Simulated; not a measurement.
Reactions of C$_{2}$H$_{8}$OSn, SMILES `OC[CH2][SnH3]`.

Computed with an electronic-structure code on PBE0-D4/def2-TZVP structures; ΔE is electronic, products minus reactants. CCSD(T)/CBS adds triple-zeta CCSD(T) − MP2 to the extrapolated MP2 energy (def2 sets, frozen cores). This one scheme is used for every species. DFT in def2-TZVPP. Elements past krypton have def2 core potentials. For Sn outer-core shells are correlated without core-valence functions, which leaves a few kJ/mol of doubt a bond. One conformer a species, not always the lowest.

| reaction | ωB97M-V (kJ/mol) | CCSD(T)/CBS(def2) (kJ/mol) |
| --- | --- | --- |
| `OC[CH2][SnH3]` + H₂ → `C[CH2][SnH3]` + H₂O | -98 | -103 |
| `OC[CH2][SnH3]` + `O[SiH2][SiH3]` → `[SiH3][SiH2][O][SnH3]` + `CCO` | -59 | -60 |
| `OC[CH2][SnH3]` → `[CH3][SnH]([CH3])[OH]` | -140 | -155 |
| `OC[CH2][SnH3]` + NH₃ → `NCCO` + `[SnH4]` | 44 | 56 |
| `OC[CH2][SnH3]` + `PS` → `OCSP` + `[CH3][SnH3]` | -4 | -2 |
| `OC[CH2][SnH3]` + `C=[C]([AlH2])[SiH2]O` → `C=[C]([AlH2])[SnH3]` + `OCC[SiH2]O` | -7 | -6 |
| `OC[CH2][SnH3]` + `C[SiH2]N` → `C[SiH2]NCO` + `[CH3][SnH3]` | -1 | 4 |
| `OC[CH2][SnH3]` + `N=CS` → `N=C[S][SnH3]` + `CCO` | -77 | -79 |
| `OC[CH2][SnH3]` + HCl → `[Cl][SnH3]` + `CCO` | -116 | -110 |
| `OC[CH2][SnH3]` + `CSS` → `CS[S][SnH3]` + `CCO` | -84 | -85 |

Largest T1 diagnostic: 0.015, for `N=C[S][SnH3]`.

Wall-clock times of runs on species here (2 to 14 atoms): PBE0-D4/def2-TZVPP single point (25 runs), 0.05 to 7.5 s each; PBE0-D4/def2-TZVP vibrational analysis (18 runs), 0.15 s to 4.9 min each. They ran on 2 to 4 threads of various AMD EPYC, Arm Neoverse and Intel Xeon processors (where recorded). Some hosts were shared, so the times are rough. The program was a development build.
